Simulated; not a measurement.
Computed with an electronic-structure code on PBE0-D4/def2-TZVP structures; ΔE is electronic, products minus reactants. CBS: MP2 limit from def2 TZ/QZ plus the TZ coupled-cluster correction, frozen cores. def2 core potentials past Kr. For Sb outer-core shells are correlated without core-valence functions, which leaves a few kJ/mol of doubt a bond. Each species was taken in one conformer, which may not be the lowest.

`O[SiH](F)C[SiH3]` + `[NH2][SbH2]` → `[SiH3][NH][SbH2]` + `C[SiH](O)F`  (ligand exchange at the Si–C bond)

```
           species  CCSD(T)/CBS(def2) energy (Eh)
`O[SiH](F)C[SiH3]`                     -795.52417
     `[NH2][SbH2]`                     -297.10356
`[SiH3][NH][SbH2]`                     -587.40566
      `C[SiH](O)F`                     -505.24344
```

Work out ΔE.

ΔE = (-587.40566) + (-505.24344) − (-795.52417) − (-297.10356) = -0.02137 Eh = -13.4 kcal/mol.

Largest T1 diagnostic among the species: 0.013.

From PBE to PBE0 (25 % exact exchange), in def2-TZVPP and without D4, ΔE moves by −0.8 kcal/mol. In def2-TZVPP, CCSD(T) changes the Hartree–Fock value by +2.3 kcal/mol (the triples alone add +0.3 kcal/mol) and MP2 changes it by +1.6 kcal/mol.

Wall times of runs on species here (6 to 12 atoms): PBE0-D4/def2-TZVPP single point (4 runs), 1.1 to 5.5 s each on 2 to 4 threads; PBE0-D4/def2-TZVP vibrational analysis (3 runs), 32 s to 2.7 min each on 2 threads. They ran on Arm Neoverse V1 or Intel Xeon Platinum 8488C (where recorded). Some hosts were shared with other jobs. The program was a development build.
